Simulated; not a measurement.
Fr2+, 85 electrons, occupied as [Hg] 6p5 (the NIST ground configuration). All-electron calculation, scalar-relativistic Kohn-Sham, PBE, spin-unpolarised, spherical densities, finite nucleus; Fermi nuclear charge, rms radius 5.6951 fm; hard spherical wall at 7 bohr. Program: a radial shooting solver on a logarithmic mesh with Libxc functionals.

Unscreened Slater integrals over Kohn-Sham orbitals (cm^-1). Empty in this configuration: 7s.

\begin{tabular}{lr}
integral & value \\ \hline
F0(6p,6p) & 92045 \\
F2(6p,6p) & 50426 \\
F0(6p,6s) & 100720 \\
G1(6p,6s) & 62972 \\
F0(6p,5d) & 112540 \\
F2(6p,5d) & 36828 \\
G1(6p,5d) & 12049 \\
G3(6p,5d) & 11024 \\
F0(6p,5p) & 115230 \\
F2(6p,5p) & 30288 \\
G0(6p,5p) & 5155.0 \\
G2(6p,5p) & 7067.2 \\
F0(6p,7s) & 61828 \\
G1(6p,7s) & 7913.3 \\
F0(6s,6s) & 113750 \\
F0(6s,5d) & 134180 \\
G2(6s,5d) & 24925 \\
F0(6s,5p) & 138660 \\
G1(6s,5p) & 11537 \\
F0(6s,7s) & 63897 \\
G0(6s,7s) & 3559.8 \\
F0(5d,5d) & 191440 \\
F2(5d,5d) & 101300 \\
F4(5d,5d) & 68532 \\
F0(5d,5p) & 208620 \\
F2(5d,5p) & 108060 \\
G1(5d,5p) & 133670 \\
G3(5d,5p) & 83945 \\
F0(5d,7s) & 67418 \\
G2(5d,7s) & 3359.9 \\
F0(5p,5p) & 232620 \\
F2(5p,5p) & 125730 \\
F0(5p,7s) & 68294 \\
G1(5p,7s) & 1980.7 \\
F0(7s,7s) & 52550 \\
\end{tabular}

Derived for the open shells (J is the average intra-shell exchange parameter used in DFT+U). 6p: J = F2/5 = 10090 cm^-1.

Time and hardware: the run behind this took 0.16 s (wall time) on one thread (processor not recorded).
